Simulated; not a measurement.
The numbers below are computed, except where a source is named.
Bk+, 96 electrons, occupied as [Rn] 5f9 7s1.

Level of theory: scalar-relativistic Kohn-Sham, PBEsol, spin-unpolarised, spherical densities, finite nucleus; Fermi nuclear charge, rms radius 5.82 fm (estimated from 0.836 A^(1/3) + 0.57 fm) (a radial shooting solver on a logarithmic mesh with Libxc functionals).

Energy parts (Ry):
part                        energy
total                  -64080.6865
kinetic                 77053.6326
electron-nucleus      -163747.6024
Hartree                 23637.6907
exchange-correlation    -1024.4074

Orbitals (lengths in bohr, moments of r in powers of bohr; r(90%) holds 90 % of the orbital's charge):
orbital  occ.  eigenvalue (Ry)  r(90%)
1s          2        -9703.531  0.0235
2s          2        -1852.607  0.0828
2p          6        -1509.976  0.0819
3s          2        -475.9640   0.201
3p          6        -382.0028   0.212
3d         10        -306.8034   0.200
4s          2        -125.2354   0.420
4p          6        -94.59616   0.460
4d         10        -65.98886   0.487
4f         14        -36.50232   0.495
5s          2        -28.75351   0.847
5p          6        -19.02215   0.965
5d         10         -9.39868    1.15
5f          9         -0.74570    2.02
6s          2         -4.47780    1.89
6p          6         -2.23214    2.44
6d          0         -0.48293    4.75
7s          1         -0.67803    5.24
7p          0         -0.37071    7.32

The highest occupied level is 7s at -9.225 eV. Summed over all electrons, <r^2> = 70.26 bohr^2, which gives a Langevin (diamagnetic) susceptibility term of -55.6 x 10^-6 cm^3/mol. The density falls to 0.001 e/bohr^3 at r = 4.44 bohr.

Time and hardware: the run behind this took 0.19 s (wall time) on one thread (processor not recorded).
